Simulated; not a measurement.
Consider the formal hydrolysis of the Si–C bond: `B[SiH2]CBr` + H₂O → `B[SiH2]O` + `CBr`.

Program: an electronic-structure code. Geometries: PBE0-D4/def2-TZVP. ΔE: electronic, gas phase. CBS: MP2 limit from def2 TZ/QZ plus the TZ coupled-cluster correction, frozen cores. This one scheme is used for every species. Functionals use def2-TZVPP. B3LYP here is the variant with VWN-RPA as its local correlation; programs differ in this. For Br outer-core shells are correlated without core-valence functions, which leaves a few kJ/mol of doubt a bond. Scalar relativity is left out up to krypton. Each species was taken in one conformer, which may not be the lowest.

(1) Is it downhill or uphill in electronic energy at CCSD(T)/CBS, and by how much? (An estimate is asked.)

(2) What do these levels give: PBE0-D4, B3LYP-D4, r2SCAN, HF/def2-TZVPP, SCS-MP2/def2-TZVPP, HF/CBS(def2)? (Best estimate.)

Largest T1 diagnostic among the species: 0.012.

## Answers

(1) The program gave: Downhill: ΔE = -20.1 kcal/mol.

(2) The program gave: PBE0-D4 -19.8, B3LYP-D4 -22.0, r2SCAN -22.0, HF/def2-TZVPP -26.5, SCS-MP2/def2-TZVPP -22.0, HF/CBS(def2) -26.6 kcal/mol.

The D4 term adds +1.8 kcal/mol with B3LYP and +1.0 kcal/mol with PBE0; it sums over pairs of atoms, weighted by their polarisabilities, and B3LYP, whose exchange is more repulsive, gets the larger term. In def2-TZVPP, CCSD(T) changes the Hartree–Fock value by +5.7 kcal/mol (the triples alone add +0.8 kcal/mol) and MP2 changes it by +5.7 kcal/mol.

Wall-clock times of runs on species here (3 to 10 atoms): PBE0-D4/def2-TZVPP single point (4 runs), 0.2 to 3.2 s each on 2 to 4 threads; B3LYP-D4/def2-TZVPP single point (4 runs), 0.25 to 4.8 s each on 2 to 4 threads; PBE0-D4/def2-TZVP relaxation (4 runs), 0.8 to 28 s each on 2 to 4 threads; PBE0-D4/def2-TZVP vibrational analysis (3 runs), 0.8 to 49 s each on 2 threads. The processor was Arm Neoverse V2 (where recorded). Some hosts were shared, and the program was a development build.
